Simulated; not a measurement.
## A rate constant, worked out

An elementary step of GaH3S, closed shell (GaH₃S ([SH][GaH2]) → GaH + H₂S; Ga–S, Ga–H broken or loosened, S–H formed or tightened). The start structure is the reactant molecule, and the electronic barrier above it is 2.517 eV by CCSD(T) at an estimated basis limit (MP2 extrapolated from triple and quadruple zeta, plus CCSD(T) − MP2 in triple zeta). Computed with an electronic-structure code (basis: def2-TZVPP and def2-QZVPP); correlated methods freeze the cores. Filled d shells of the heavier atoms are correlated. The def2 sets are not built for correlating such inner shells, so the correlated values are less sure here. Extrapolation: Hartree–Fock as exp(−7.88 √X), correlation as X^−2.97. Harmonic wavenumbers at PBE0-D4/def2-TZVP, in cm⁻¹:

Start: 399, 410, 429, 596, 710, 737, 1999, 2015, 2719.

Saddle: 997i, 209, 262, 483, 611, 865, 1656, 1894, 2714.

(1) Work out the transition-state-theory rate constant at 800 K from these numbers alone (harmonic vibrations; rotation, path degeneracy and anharmonicity left out), and the Wigner tunnelling factor. Use 1 cm⁻¹ = 1.2398 × 10⁻⁴ eV and k_B = 8.617 × 10⁻⁵ eV/K.

No T1 diagnostic of these runs exceeds 0.017. The restricted Hartree–Fock reference is unstable towards an unrestricted one at one or more of these structures.

## Answers

(1) Zero-point energies, half the sums: start 10014/2 cm⁻¹ = 0.6208 eV; saddle, real modes only, 8694/2 cm⁻¹ = 0.5390 eV.
Barrier with zero-point energy: 2.517 + 0.5390 − 0.6208 = 2.4352 eV.
k_BT = 0.06894 eV, so the barrier is 35.32 k_BT.
Vibrational partition functions from the zero-point level, ln q = −Σ ln(1 − exp(−hν/k_BT)): start 3.058, saddle 3.419.
k = (k_BT/h) exp(ln q‡ − ln q) exp(−E0/k_BT), with log₁₀(k_BT/h in s⁻¹) = 13.22: log₁₀ k = 13.22 + (0.361 − 35.32)/2.3026 = -1.96, so k ≈ 1 × 10^(-2) s⁻¹.
Wigner factor: 1 + (hν‡/k_BT)²/24 = 1 + (1.79)²/24 = 1.13. A change of 1 kcal/mol (0.043 eV) in the barrier would change k by a factor of 1.9 at this temperature.

Labels in which every atom is bracketed show which atoms are joined, not bond orders.

For scale, one of the runs: CCSD(T)/def2-TZVPP, 132 basis functions, launched by `dft run in.yaml --threads 2 --pin off --events-out ev --progress --plain --max-ram 4352MiB`. Time: 12 s of wall clock on 2 CPU threads of an Arm Neoverse V2; the host was shared. Peak host memory: 0.62 GiB.
